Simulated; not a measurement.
Reaction (substitution at a C–C bond): `CC[C@@H](C)[C@H](C)CC` + `C=C([SiH3])S` → `C=C([SiH3])SC` + `CCC(C)C(C)C`

Calculated with an electronic-structure code (gas phase, PBE0-D4/def2-TZVP geometries, no zero-point term in ΔE). CCSD(T)/CBS is the MP2 limit (def2-TZVPP, def2-QZVPP) plus CCSD(T) − MP2 in def2-TZVPP, frozen cores. Functionals use def2-TZVPP. B3LYP here is the variant with VWN-RPA as its local correlation; programs differ in this. Each species was taken in one conformer, which may not be the lowest.

`CC[C@@H](C)[C@H](C)CC`:

Z-matrix (Å, degrees):
```
C
C 1 1.519
H 1 1.092 2 112.1
H 1 1.094 2 111.1 3 -120.4
H 1 1.093 2 111.0 3 120.0
C 2 1.529 1 115.1 3 67.3
H 2 1.096 1 109.0 3 -171.7
H 2 1.096 1 109.7 3 -56.7
C 6 1.539 2 113.4 1 -55.1
C 6 1.523 2 109.7 1 177.1
H 6 1.100 2 106.8 1 61.0
C 9 1.523 6 113.1 2 -60.6
C 9 1.529 6 111.4 2 172.7
H 9 1.098 6 106.4 2 57.2
H 10 1.092 6 112.2 2 -175.3
H 10 1.093 6 110.4 2 -55.4
H 10 1.094 6 111.4 2 63.6
H 12 1.092 9 111.9 6 56.1
H 12 1.093 9 111.4 6 -64.6
H 12 1.092 9 111.1 6 175.7
C 13 1.520 9 114.1 6 -163.7
H 13 1.096 9 108.6 6 -42.1
H 13 1.096 9 109.7 6 73.4
H 21 1.093 13 111.1 9 177.0
H 21 1.092 13 112.0 9 -63.1
H 21 1.094 13 111.0 9 57.2
```

`C=C([SiH3])S`:

Cartesian coordinates in Å:
```
C 1.066 0.040 0.951
C -0.072 -0.241 0.313
Si -0.454 0.570 -1.333
S -1.299 -1.347 0.895
H 1.779 0.737 0.526
H 1.328 -0.407 1.906
H -1.717 1.349 -1.243
H -0.615 -0.461 -2.391
H 0.678 1.470 -1.666
H -0.694 -1.710 2.041
```

`C=C([SiH3])SC`:

```xyz
13

C     1.380   -0.516    1.627
C     0.578   -0.064    0.658
Si   -1.236   -0.521    0.683
S     1.219    1.059   -0.526
C     0.110    0.862   -1.928
H     0.992   -1.136    2.428
H     2.438   -0.272    1.663
H    -1.486   -1.318    1.910
H    -1.608   -1.332   -0.506
H    -2.087    0.699    0.686
H     0.154   -0.147   -2.338
H    -0.918    1.123   -1.675
H     0.464    1.565   -2.684
```

`CCC(C)C(C)C`:

```xyz
23

C     2.308    1.220    0.376
C     0.809    0.968    0.351
C     0.420   -0.397   -0.216
C     0.729   -0.491   -1.705
C    -1.042   -0.783    0.077
C    -1.273   -1.071    1.554
C    -2.054    0.237   -0.430
H     2.537    2.184    0.835
H     2.739    1.226   -0.627
H     2.825    0.447    0.954
H     0.423    1.061    1.371
H     0.318    1.755   -0.233
H     1.040   -1.148    0.294
H     0.191    0.274   -2.273
H     0.442   -1.467   -2.104
H     1.794   -0.356   -1.905
H    -1.220   -1.720   -0.466
H    -0.564   -1.814    1.930
H    -2.282   -1.458    1.720
H    -1.169   -0.170    2.164
H    -1.925    0.452   -1.493
H    -1.973    1.181    0.116
H    -3.072   -0.133   -0.290
```

Problem. Is it downhill or uphill in electronic energy at CCSD(T)/CBS, and by how much? (Best estimate.)

Solution. Computed: Nearly level: ΔE = +2.2 kJ/mol.

Problem. What do these levels give: B3LYP-D4, PBE, SCS-MP2/def2-TZVPP, HF/def2-QZVPP, MP2/def2-QZVPP, MP2/CBS(def2)? (Estimate.)

Solution. Computed: B3LYP-D4 -0.9, PBE -2.5, SCS-MP2/def2-TZVPP 3.2, HF/def2-QZVPP 2.5, MP2/def2-QZVPP 1.5, MP2/CBS(def2) 0.5 kJ/mol.

Largest T1 diagnostic among the species: 0.012.

Wall-clock times of runs on species here (10 to 26 atoms): PBE0-D4/def2-TZVPP single point (4 runs), 1.8 to 12 s each on 2 to 6 threads, plus one NVIDIA H100 GPU for 2 of the runs; B3LYP-D4/def2-TZVPP single point (4 runs), 2.4 to 19 s each on 2 to 6 threads, plus one NVIDIA H100 GPU for 2 of the runs; MP2/def2-QZVPP single point (4 runs), 5.5 to 37 s each on 2 to 6 threads, plus one NVIDIA H100 GPU for 2 of the runs; PBE0-D4/def2-TZVP relaxation (4 runs), 9.5 to 34 s each on 2 to 6 threads, plus one NVIDIA H100 GPU for 2 of the runs; CCSD(T)/def2-TZVPP single point (4 runs), 23 s to 3.7 min each on 2 to 6 threads, plus one NVIDIA H100 GPU for 2 of the runs; PBE0-D4/def2-TZVP vibrational analysis, 2.9 min on 2 threads. The processor was Arm Neoverse V2 (where recorded). Some hosts and some GPUs were shared with other jobs. The program was a development build.
